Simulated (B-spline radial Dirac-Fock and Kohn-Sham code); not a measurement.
What relativity does to the binding energies of Fm⁷¹⁺

System: Fm⁷¹⁺, configuration [Ar] 3d10 4s1.

Both columns are ΔSCF binding energies of the configuration average from a B-spline atomic structure program: non-relativistic Hartree-Fock with a point nucleus, and Dirac-Fock with a finite nucleus and the Coulomb interaction alone, averaged over the two j levels with weights 2j+1.

```
shell  Hartree-Fock (eV)  Dirac-Fock (eV)  shift (eV)  shift (%)
   1s           124915.6         147903.3   +22987.68     +18.40
   2s            26026.1          32595.5    +6569.44     +25.24
   2p            25389.1          27764.0    +2374.92      +9.35
   3p             9659.7          10448.9     +789.12      +8.17
   3d             9123.8           9201.1      +77.23      +0.85
   4s             5161.6           5872.2     +710.60     +13.77
```

Relativity binds 1s, 2s, 2p, 3p, 3d, 4s more strongly, among those listed most of all 2s in relative terms.

Values without a named source are computed, but for edge energies of neutral atoms, which are taken from tables.
